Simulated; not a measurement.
Og I, configuration [Rn] 5f14 6d10 7s2 7p6 (a chosen configuration; the ground configuration is not known).

Method: scalar-relativistic Kohn-Sham, r2SCAN, spin-polarised, spherical densities, finite nucleus; meta-GGA in the generalised Kohn-Sham scheme; Fermi nuclear charge, rms radius 6.14 fm (estimated from 0.836 A^(1/3) + 0.57 fm); computed with a radial shooting solver on a logarithmic mesh with Libxc functionals.

Energy parts (hartree):
| part | energy |
|---|---|
| total | -54164.4199 |
| kinetic | 75595.1598 |
| electron-nucleus | -147833.7331 |
| Hartree | 18828.9243 |
| exchange-correlation | -754.7710 |

Orbitals (lengths in bohr, moments of r in powers of bohr; r(90%) holds 90 % of the orbital's charge):
[
 {"orbital": "1s", "occ.": "2", "eigenvalue (hartree)": "-8191.759", "r(90%)": "0.0170", "<r>": "0.008800", "<r^2>": "0.0001153"},
 {"orbital": "2s", "occ.": "2", "eigenvalue (hartree)": "-1717.057", "r(90%)": "0.0591", "<r>": "0.03706", "<r^2>": "0.001663"},
 {"orbital": "2p", "occ.": "6", "eigenvalue (hartree)": "-1234.833", "r(90%)": "0.0640", "<r>": "0.03876", "<r^2>": "0.001858"},
 {"orbital": "3s", "occ.": "2", "eigenvalue (hartree)": "-467.5331", "r(90%)": "0.144", "<r>": "0.09756", "<r^2>": "0.01097"},
 {"orbital": "3p", "occ.": "6", "eigenvalue (hartree)": "-339.6600", "r(90%)": "0.164", "<r>": "0.1092", "<r^2>": "0.01389"},
 {"orbital": "3d", "occ.": "10", "eigenvalue (hartree)": "-270.6039", "r(90%)": "0.157", "<r>": "0.1015", "<r^2>": "0.01203"},
 {"orbital": "4s", "occ.": "2", "eigenvalue (hartree)": "-138.1270", "r(90%)": "0.298", "<r>": "0.2081", "<r^2>": "0.04894"},
 {"orbital": "4p", "occ.": "6", "eigenvalue (hartree)": "-96.81428", "r(90%)": "0.343", "<r>": "0.2382", "<r^2>": "0.06449"},
 {"orbital": "4d", "occ.": "10", "eigenvalue (hartree)": "-70.51485", "r(90%)": "0.363", "<r>": "0.2467", "<r^2>": "0.06992"},
 {"orbital": "4f", "occ.": "14", "eigenvalue (hartree)": "-47.26076", "r(90%)": "0.353", "<r>": "0.2330", "<r^2>": "0.06242"},
 {"orbital": "5s", "occ.": "2", "eigenvalue (hartree)": "-38.27611", "r(90%)": "0.573", "<r>": "0.4081", "<r^2>": "0.1862"},
 {"orbital": "5p", "occ.": "6", "eigenvalue (hartree)": "-24.43158", "r(90%)": "0.675", "<r>": "0.4784", "<r^2>": "0.2566"},
 {"orbital": "5d", "occ.": "10", "eigenvalue (hartree)": "-14.61935", "r(90%)": "0.767", "<r>": "0.5352", "<r^2>": "0.3239"},
 {"orbital": "6s", "occ.": "2", "eigenvalue (hartree)": "-8.24714", "r(90%)": "1.13", "<r>": "0.8052", "<r^2>": "0.7215"},
 {"orbital": "5f", "occ.": "14", "eigenvalue (hartree)": "-5.77243", "r(90%)": "0.908", "<r>": "0.6111", "<r^2>": "0.4304"},
 {"orbital": "6p", "occ.": "6", "eigenvalue (hartree)": "-4.19888", "r(90%)": "1.41", "<r>": "1.003", "<r^2>": "1.121"},
 {"orbital": "6d", "occ.": "10", "eigenvalue (hartree)": "-1.36083", "r(90%)": "1.89", "<r>": "1.301", "<r^2>": "1.917"},
 {"orbital": "7s", "occ.": "2", "eigenvalue (hartree)": "-1.05043", "r(90%)": "2.58", "<r>": "1.802", "<r^2>": "3.639"},
 {"orbital": "7p", "occ.": "6", "eigenvalue (hartree)": "-0.27200", "r(90%)": "3.96", "<r>": "2.684", "<r^2>": "8.197"}
]

The highest occupied level is 7p at -7.402 eV. Summed over all electrons, <r^2> = 97.27 bohr^2, which gives a Langevin (diamagnetic) susceptibility term of -77 x 10^-6 cm^3/mol. The density falls to 0.001 e/bohr^3 at r = 4.76 bohr. The electron density at the nucleus is 7.182e+07 e/bohr^3 (large components only).

The calculation behind this took 0.35 s (wall time) on one thread (processor not recorded).
